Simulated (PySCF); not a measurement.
Compound: 1,2,3-tricyanobenzene, C9H3N3.
Atom-mapped SMILES: `[N:1]#[C:2][c:3]1[cH:4][cH:5][cH:6][c:7]([C:8]#[N:9])[c:10]1[C:11]#[N:12]` (hydrogens: H13 on C4; H14 on C5; H15 on C6)

Structure used (PBE0-D3(BJ)/def2-SVP), in Å, numbered top down from 1:
```xyz
15
C9H3N3 angstrom
N     -0.0283    3.7483   -0.1542
C     -0.1512    2.5987   -0.0837
C     -0.3368    1.1824    0.0059
C     -1.6150    0.6695    0.2567
C     -1.8136   -0.7040    0.3453
C     -0.7445   -1.5790    0.1863
C      0.5409   -1.0838   -0.0641
C      1.6296   -1.9996   -0.2213
N      2.4916   -2.7644   -0.3387
C      0.7567    0.3068   -0.1577
C      2.0650    0.8211   -0.4153
N      3.1254    1.2372   -0.6256
H     -2.4482    1.3627    0.3813
H     -2.8129   -1.0970    0.5410
H     -0.8918   -2.6578    0.2544
```

Method: PySCF, TDDFT CAM-B3LYP/def2-SVPD, vertical, gas phase, core orbitals frozen in the response.

```
state  λ (nm)  E (eV)       f  |μ| (D)  symmetry   main configurations (H = HOMO, L = LUMO)
   S1   260.4    4.76   0.010     0.75  B1 or B2                   H→L (57%), H-1→L+1 (39%)
   S2   238.4    5.20   0.022     1.06        A1                   H-1→L (67%), H→L+1 (29%)
   S3   213.3    5.81   0.663     5.49  B1 or B2                   H-1→L+1 (56%), H→L (37%)
   S4   208.9    5.94   0.532     4.86        A1                   H→L+1 (66%), H-1→L (28%)
   S5   204.3    6.07  0.0000     0.01         –                   H-2→L (61%), H-4→L (28%)
   S6   197.9    6.27  0.0000     0.01         –    H-4→L (42%), H-3→L+1 (37%), H-2→L (10%)
   S7   197.3    6.28  0.0000     0.01         –  H-3→L (43%), H-2→L+1 (29%), H-4→L+1 (17%)
   S8   176.3    7.03  0.0000     0.01         –                 H-1→L+3 (54%), H→L+4 (24%)
   S9   174.1    7.12   0.037     1.17        A1                                H-5→L (84%)
  S10   172.1    7.20  0.0032     0.34  B1 or B2    H-3→L (29%), H-7→L (21%), H-2→L+1 (17%)
```

Triplets, Tamm–Dancoff:

| state | E (eV) | λ (nm) | main configurations (H = HOMO, L = LUMO) |
| --- | --- | --- | --- |
| T1 | 3.39 | 365.3 | H-1→L (59%), H→L+1 (35%) |
| T2 | 4.05 | 306.0 | H→L (72%), H-1→L+1 (24%) |
| T3 | 4.11 | 301.8 | H→L+1 (58%), H-1→L (36%) |
| T4 | 4.56 | 272.1 | H-1→L+1 (70%), H→L (22%) |

The lowest singlet lies at 4.76 eV (260 nm, ultraviolet) and is weak; its leading configuration is HOMO→LUMO (57%). The most intense listed level is S3 at 5.81 eV (213 nm, f = 0.663), 1.05 eV above S1. Löwdin shares by element: HOMO (one of a set within 0.03 eV) carbon 55% or more (atoms not listed hold the other 45%); LUMO carbon 43% or more, nitrogen 11% or more (atoms not listed hold the other 46%). Weighted by f, the mean energy of these states is 5.89 eV. Orbital energies (eV): HOMO-3 -12.02, HOMO-2 -11.79, HOMO-1 -10.08, HOMO -10.07, LUMO -2.14, LUMO+1 -1.89, LUMO+2 0.51. The oscillator strengths of these states sum to 1.267; summed over the whole spectrum of an exact calculation they would give the number of electrons, 78 (Thomas–Reiche–Kuhn). Symmetry labels in C2v follow from the direction of the transition dipole and are given only for states with f of 0.002 or more; B1 and B2 swap with the choice of axes. The window holds the lowest 10 singlets.

On 2 threads, AMD EPYC 9R45 (x86_64), on a shared host, this took 29 s wall, 66 s CPU and 1.7 GiB of memory at its peak.
